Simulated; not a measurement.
A set of 12 reactions (group exchange), with CCSD(T)/CBS values in kJ/mol:

| reaction | ΔE |
| --- | --- |
| `B[SiH2]C#N` + `NN[SiH3]` → `B[SiH2]N[SiH3]` + `N#CN` | -146.1 |
| `O[SiH2][SiH]1CO1` + `[SnH4]` → `[SnH3][SiH]1CO1` + `O[SiH3]` | -32.8 |
| `FC(F)(F)CC(Cl)Cl` + `F[SiH2]Cl` → `F[SiH](Cl)C(F)(F)F` + `CC(Cl)Cl` | 7.4 |
| `NBC1BC1` + `CC(=N)Cl` → `N=C(Cl)BN` + `CC1BC1` | 35.0 |
| `CS[Si]O[SiH3]` + `OC(O)O` → `O[Si]O[SiH3]` + `CSC(O)O` | -44.0 |
| `N[SiH]([SeH])Br` + CH₄ → `C[SiH](N)Br` + H₂Se | 64.5 |
| `C[SiH2]B(O)Cl` + `[F][AlH][F]` → `C[SiH2][Al]([F])[F]` + `OBCl` | -30.7 |
| `[Cl][GeH2][SiH2]Br` + `CF` → `FC[SiH2]Br` + `[Cl][GeH3]` | 32.6 |
| `O[Si]([SiH3])([SiH3])Cl` + `COC(O)Cl` → `CO[Si](O)([SiH3])Cl` + `OC([SiH3])Cl` | -134.6 |
| `CC(C)COC(=O)CCCl` + `C[SiH]` → `C[Si]C` + `CCCOC(=O)CCCl` | -42.4 |
| `CB[SiH2]N` + `S[SiH2]Cl` → `C[SiH](S)Cl` + `B[SiH2]N` | -3.5 |
| `F/C=[CH]\[GeH2][F]` + `FBS` → `F[BH][GeH2][F]` + `F/C=C\S` | 145.2 |

Calculated with an electronic-structure code (gas phase, PBE0-D4/def2-TZVP geometries, no zero-point term in ΔE). CBS: MP2 limit from def2 TZ/QZ plus the TZ coupled-cluster correction, frozen cores. This one scheme is used for every species. Double bonds are as drawn, so ΔE can hold a change between cis and trans. Functionals use def2-TZVPP. def2 core potentials past Kr. For Br, Ge, Se, Sn outer-core shells are correlated without core-valence functions, which leaves a few kJ/mol of doubt a bond. Scalar relativity is left out up to krypton. Each species was taken in one conformer, which may not be the lowest.

(1) Give the mean, mean absolute and largest difference (level minus CCSD(T)/CBS, kJ/mol) for: PBE-D4, r2SCAN-D4, ωB97X-V, ωB97M-V, B2PLYP, PBE, PBE0, MP2/def2-TZVPP, SCS-MP2/def2-TZVPP, CCSD(T)/def2-TZVPP, HF/def2-QZVPP, HF/CBS(def2), MP2/CBS(def2), CCSD/CBS(def2). (Estimate.)

The largest T1 diagnostic in the set is 0.015, for `[SnH3][SiH]1CO1` (customary mark 0.02).

CCSD(T)/CBS is a level of theory with its own doubt, and the functionals carry their triple-zeta basis error, so these figures describe this set and don't rank the functionals.

## Answers

(1) Computed: 
```json
{"level": "PBE-D4", "mean": "2.6", "mean absolute": "8.4", "largest": "26.2"}
{"level": "r2SCAN-D4", "mean": "1.0", "mean absolute": "5.4", "largest": "11.0"}
{"level": "ωB97X-V", "mean": "1.1", "mean absolute": "3.1", "largest": "9.8"}
{"level": "ωB97M-V", "mean": "-0.2", "mean absolute": "2.4", "largest": "6.8"}
{"level": "B2PLYP", "mean": "-0.9", "mean absolute": "2.3", "largest": "-4.1"}
{"level": "PBE", "mean": "1.8", "mean absolute": "8.6", "largest": "27.5"}
{"level": "PBE0", "mean": "1.9", "mean absolute": "6.9", "largest": "21.1"}
{"level": "MP2/def2-TZVPP", "mean": "0.6", "mean absolute": "3.4", "largest": "10.3"}
{"level": "SCS-MP2/def2-TZVPP", "mean": "0.1", "mean absolute": "2.6", "largest": "6.3"}
{"level": "CCSD(T)/def2-TZVPP", "mean": "1.5", "mean absolute": "2.7", "largest": "6.0"}
{"level": "HF/def2-QZVPP", "mean": "-2.0", "mean absolute": "5.1", "largest": "-9.6"}
{"level": "HF/CBS(def2)", "mean": "-2.1", "mean absolute": "5.1", "largest": "-9.7"}
{"level": "MP2/CBS(def2)", "mean": "-0.9", "mean absolute": "4.3", "largest": "-9.5"}
{"level": "CCSD/CBS(def2)", "mean": "-0.7", "mean absolute": "1.0", "largest": "-2.8"}
```

Wall times of runs on species here (3 to 23 atoms): PBE-D4/def2-TZVPP single point (48 runs), 0.3 to 9.1 s each on 2 to 4 threads, plus one NVIDIA H100 GPU for 4 of the runs; r2SCAN-D4/def2-TZVPP single point (48 runs), 0.6 to 21 s each on 2 to 4 threads, plus one NVIDIA H100 GPU for 4 of the runs; wB97X-V/def2-TZVPP single point (48 runs), 0.75 to 30 s each on 2 to 4 threads, plus one NVIDIA H100 GPU for 4 of the runs; CCSD(T)/def2-QZVPP single point (11 runs), 3.9 s to 4.8 min each on 2 to 4 threads, plus one NVIDIA H100 GPU for 4 of the runs; PBE0-D4/def2-TZVP relaxation (48 runs), 0.85 s to 3.6 min each on 2 to 4 threads, plus one NVIDIA H100 GPU for 5 of the runs; PBE0-D4/def2-TZVP vibrational analysis (39 runs), 1.7 s to 4 min each on 2 to 4 threads, plus one NVIDIA H100 GPU for 2 of the runs. They ran on various AMD EPYC, Arm Neoverse and Intel Xeon processors (where recorded). Some hosts and some GPUs were shared, so the times are rough. The program was a development build.
